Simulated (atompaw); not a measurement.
# PBE PAW (atompaw) dataset for Ni (Z = 28), scalar-relativistic all-electron reference.

nickel, PAW, made with atompaw 4.2.0.5 (PBE, scalar-relativistic). Core [Ar], reference 3d8 4s0.5 4p0 (charge +1.5). Waves: 4s (bound): rc 2.60 bohr; 4s channel at -0.65 Ry: rc 2.60 bohr; 4p (bound, empty): rc 2.45 bohr; 4p channel at -0.45 Ry: rc 2.45 bohr; 3d (bound): rc 1.75 bohr; 3d channel at 0.5 Ry: rc 1.75 bohr. Local part: bessel scheme, radius 2.05 bohr. Core correction: smooth core density matched at 1.35 bohr. Augmentation charge: sinc compensation charge, radius 2.30 bohr; PAW radius 2.60 bohr; waves and projectors: custom polynom2 7 10 vanderbiltortho.

All-electron outer shells of the reference configuration (PBE, scalar-relativistic, ld1.x):

| shell | level (eV) | outermost node (bohr) | outermost maximum (bohr) |
| --- | --- | --- | --- |
| 3p | -85.64 | 0.27 | 0.65 |
| 3d | -22.99 | – | 0.63 |
| 4s | -17.32 | 0.91 | 2.08 |
| 4p | -11.21 | 0.99 | 2.54 |

(1) Estimate the cutoffs (Ry, on a coarse ladder) from which the occupation-weighted sum of valence levels, in a spherical-Bessel basis at the reference potential, stays within 10 and 1 mRy of its value at 400 Ry.

(2) Does the potential have ghost states?

(3) Is the overlap operator S = 1 + Σ q|β⟩⟨β| positive definite (Bessel basis up to 400 Ry)?

(4) Which valence shell sets the plane-wave cutoff?

Results:

(1) 30 Ry and 180 Ry.

(2) No extra level below or beside the all-electron valence levels (s, p, d, f tested).

(3) Yes: its lowest eigenvalue is 0.89 (s channel).

(4) 3d: its level needs 35 Ry to come within 1 mRy, against 15 Ry for 4s.

The atompaw run behind this took 2.7 s of wall time on one thread (processor not recorded).
